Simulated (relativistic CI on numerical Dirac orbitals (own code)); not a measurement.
Sensitivity of the levels of Hs77+ to α and to the nuclear radius

Method of calculation: Dirac-Coulomb-Breit CI, separate exchange-only KLI orbitals for each configuration, derivatives by finite differences, unscaled Slater integrals, QED left out (own radial code, finite nucleus).

Configurations in the expansion (outside the closed core [Ar] 3d10): 4s2 4p, 4s2 4d, 4s 4p2, 4s2 4f, 4p3, 4s 4p 4d, 4s 4p 4f, 4p 4d2. Levels of other configurations are missing.

With x = (α/α₀)² − 1 an excitation energy changes as ω = ω₀ + qx; K = 2q/ω₀ is the relative enhancement. Terms are leading LS components, so labels can repeat. The field-shift factor is F = δν/δ⟨r²⟩ for the transition from the lowest level.

Lowest level 4s2 4p 2P°_1/2.

```tsv
Level	ω₀ (cm⁻¹)	q (cm⁻¹)	K	F (GHz/fm²)
4s 4p2 4P_1/2	1661213	460200	0.554	-62200
4s2 4p 2P°_3/2	6274195	1.037e+07	3.31	-15800
4s 4p2 4P_3/2	7720007	1.08e+07	2.8	-77100
4s 4p2 2D_5/2	7851613	1.081e+07	2.75	-77200
4s 4p2 2D_3/2	8016671	1.077e+07	2.69	-74000
4s 4p2 2P_1/2	8044977	1.077e+07	2.68	-77200
4s2 4d 2D_3/2	8665998	1.058e+07	2.44	-18500
4p3 2P°_3/2	9645314	1.126e+07	2.34	-135000
4s2 4d 2D_5/2	9798363	1.183e+07	2.41	-15200
4s 4p 4d 4F°_3/2	9963531	1.1e+07	2.21	-78500
4s 4p 4d 4F°_5/2	10090645	1.103e+07	2.19	-77200
4s 4p 4d 4D°_1/2	10281303	1.103e+07	2.15	-77200
4s 4p 4d 2P°_3/2	10322641	1.104e+07	2.14	-79500
```

At this charge energies of transitions that change n are usually good to better than 1 %, and those within a shell (Δn = 0) to a few per cent.
